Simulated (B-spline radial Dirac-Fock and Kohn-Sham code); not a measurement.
Two-hole binding energies of Th³⁺

System: Th³⁺, [Rn] 5f1, inside a Watson sphere of charge -3 and radius 1.6 Å (a model of the Madelung potential; inside it an electron's potential energy is raised by 27.0 eV).

The run's input, task.json:

```json
{"items": [{
  "Z": 90,
  "q": 3,
  "cfg": [[1, 0, 2], [2, 0, 2], [2, 1, 6], [3, 0, 2], [3, 1, 6], [3, 2, 10], [4, 0, 2], [4, 1, 6], [4, 2, 10], [4, 3, 14], [5, 0, 2], [5, 1, 6], [5, 2, 10], [5, 3, 1], [6, 0, 2], [6, 1, 6]],
  "A": 232,
  "rrms": 5.7848,
  "watson": [-3, 1.6],
  "do": ["binding", "quiet", "double"]
}]}
```

Launch: `python xray_run.py task.json out`

Model: ΔSCF Dirac-Fock with Breit, self-energy and vacuum polarisation, finite nucleus, configuration average. Program: a radial finite-basis atomic code. U is the two-hole binding energy less the two single-hole energies, the effective repulsion of the holes after relaxation. Each two-hole energy is an average over J within one jj subconfiguration.

```
          holes  E(a) (eV)  E(b) (eV)  E(ab) (eV)  U (eV)
           1s⁻²   109644.6   109644.6    221232.2  1943.1
   1s⁻¹ 2p1/2⁻¹   109644.6    19694.6    129934.8   595.6
        2p1/2⁻²    19694.6    19694.6     39797.0   407.8
   2s⁻¹ 2p3/2⁻¹    20479.5    16301.9     37045.8   264.4
2p1/2⁻¹ 2p3/2⁻¹    19694.6    16301.9     36322.0   325.4
        2p3/2⁻²    16301.9    16301.9     32906.6   302.7
2p3/2⁻¹ 3p1/2⁻¹    16301.9     4839.1     21276.2   135.1
        3p3/2⁻²     4055.0     4055.0      8193.5    83.4
        3d3/2⁻²     3494.5     3494.5      7089.4   100.5
4f5/2⁻¹ 4f7/2⁻¹      346.2      337.0       722.3    39.0
        5p1/2⁻²      237.2      237.2       497.2    22.8
5p1/2⁻¹ 5p3/2⁻¹      237.2      191.1       448.5    20.2
        5p3/2⁻²      191.1      191.1       402.2    20.0
        5d5/2⁻²      89.61      89.61           ?       ?
```

Q: Give the missing two-hole energy and U.

A: E(ab) = 197.0 eV and U = 17.8 eV.

Values without a named source are computed, but for edge energies of neutral atoms, which are taken from tables.
